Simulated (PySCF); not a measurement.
Rigid-rotor lines calculated for a species of formula C8H7Cl (commonest isotopes; PBE0/def2-SVPD in PySCF (dipole) on a GFN2-xTB geometry, gas phase), labelled J(Ka,Kc):

```
     transition     MHz
1(0,1) ← 0(0,0)  1051.0
2(1,2) ← 1(1,1)  2045.7
1(1,1) ← 0(0,0)  5111.5
2(1,1) ← 1(1,0)  2158.2
2(0,2) ← 1(0,1)  2101.3
```

Problem. Find the rotational constants.

Solution. 1(0,1) ← 0(0,0) is B + C, 2(1,1) ← 1(1,0) is 3B + C and 2(1,2) ← 1(1,1) is B + 3C, so B − C is half the difference of the last two, 56.2 MHz. 1(1,1) ← 0(0,0) is A + C. A = 4614.2, B = 553.6, C = 497.4 MHz.

Problem. What moments of inertia, asymmetry and inertial defect follow?

Solution. I = 505379 MHz·u·Å² over each constant: Ia = 109.53, Ib = 912.89, Ic = 1016.14 u·Å²; κ = (2B − A − C)/(A − C) = -0.973 (near-prolate asymmetric top); Δ = Ic − Ia − Ib = -6.28 u·Å².

Problem. Which dipole components do these lines need?

Solution. μa and μb (a-type: ΔKa even, ΔKc odd; b-type: both odd). The calculation gives |μa| = 1.77 D, |μb| = 0.81 D, |μc| = 0.00 D.

Problem. Predict further lines from these constants: 3(1,3) ← 2(1,2); 3(3,1) ← 2(2,0); 2(1,2) ← 1(0,1); 2(2,0) ← 1(1,1); 3(3,0) ← 3(2,1); 2(2,1) ← 2(1,2); 4(1,4) ← 3(0,3); 4(2,3) ← 4(1,4); 2(2,0) ← 2(1,1); 4(1,3) ← 4(1,4).

Solution. 
| transition | MHz | type | branch |
| --- | --- | --- | --- |
| 4(1,3) ← 4(1,4) | 562 | a | Q |
| 3(1,3) ← 2(1,2) | 3068 | a | R |
| 2(1,2) ← 1(0,1) | 6106 | b | R |
| 4(1,4) ← 3(0,3) | 8013 | b | R |
| 2(2,0) ← 2(1,1) | 12182 | b | Q |
| 2(2,1) ← 2(1,2) | 12350 | b | Q |
| 4(2,3) ← 4(1,4) | 12548 | b | Q |
| 2(2,0) ← 1(1,1) | 14397 | b | R |
| 3(3,0) ← 3(2,1) | 20441 | b | Q |
| 3(3,1) ← 2(2,0) | 23596 | b | R |

Problem. Which structure gave them?

Solution. `CC#CC1=CCC(Cl)=C1`. Three constants can't fix a structure by themselves; this is the one that was computed:
```xyz
16
C8H7Cl angstrom
C     -3.651   -0.640   -0.036
C     -2.234   -0.374    0.062
C     -1.058   -0.139    0.150
C      0.326    0.103    0.241
C      0.940    1.225    0.676
C      2.419    1.049    0.606
C      2.541   -0.340    0.066
Cl     4.067   -1.065   -0.218
C      1.333   -0.879   -0.142
H     -4.177   -0.178    0.799
H     -4.041   -0.232   -0.969
H     -3.832   -1.715   -0.019
H      0.466    2.124    1.026
H      2.893    1.144    1.586
H      2.891    1.783   -0.051
H      1.107   -1.857   -0.521
```

Whether it is a minimum is left open (no frequencies). No vibrational averaging or centrifugal distortion is included, and the geometry carries the error of its method. A rigid rotor knows nothing of internal rotation, which can split or shift real lines. Quadrupole hyperfine structure (35Cl) is left out.

Hardware: one thread of an Intel Xeon Platinum 8488C, shared host with 192 logical CPUs at a one-minute load of 55. Cost: 50 s (grids of density and orbitals included), 0.97 GiB resident at most. This is the PBE0/def2-SVPD job that gave the dipole, with the excitations it also computed.
